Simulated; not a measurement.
All-electron atom: the lawrencium ion Lr23+ in [Xe] 4f14 5d10 5f1 6s1. Method: scalar-relativistic Kohn-Sham, BLYP, spin-polarised, spherical densities, finite nucleus; open shells are filled with parallel spins first (spin-orbit coupling, left out, can overturn this in heavy ions); Fermi nuclear charge, rms radius 5.95 fm (estimated from 0.836 A^(1/3) + 0.57 fm); computed with a radial shooting solver on a logarithmic mesh with Libxc functionals.

Unscreened Slater integrals over Kohn-Sham orbitals (cm^-1). They are taken over the spin-up orbitals.

integral    value
F0(5f,5f)  272750
F2(5f,5f)  142410
F4(5f,5f)   96902
F6(5f,5f)   72901
F0(5f,6s)  230030
G3(5f,6s)   53549
F0(5f,5d)  286670
F2(5f,5d)  149010
F4(5f,5d)  101370
G1(5f,5d)  185060
G3(5f,5d)  118260
G5(5f,5d)   86149
F0(5f,5p)  298030
F2(5f,5p)  151120
G2(5f,5p)  139190
G4(5f,5p)   96655
F0(6s,6s)  207670
F0(6s,5d)  237150
G2(6s,5d)   41659
F0(6s,5p)  242630
G1(6s,5p)   26719
F0(5d,5d)  303810
F2(5d,5d)  161450
F4(5d,5d)  111460
F0(5d,5p)  317830
F2(5d,5p)  167990
G1(5d,5p)  211380
G3(5d,5p)  134570
F0(5p,5p)  334840
F2(5p,5p)  180340

Derived for the open shells (J is the average intra-shell exchange parameter used in DFT+U). 5f: F4/F2 = 0.680, F6/F2 = 0.512, J = (286 F2 + 195 F4 + 250 F6)/6435 = 12100 cm^-1.

Cost: the run behind this took 0.29 s of wall time on one thread (processor not recorded).
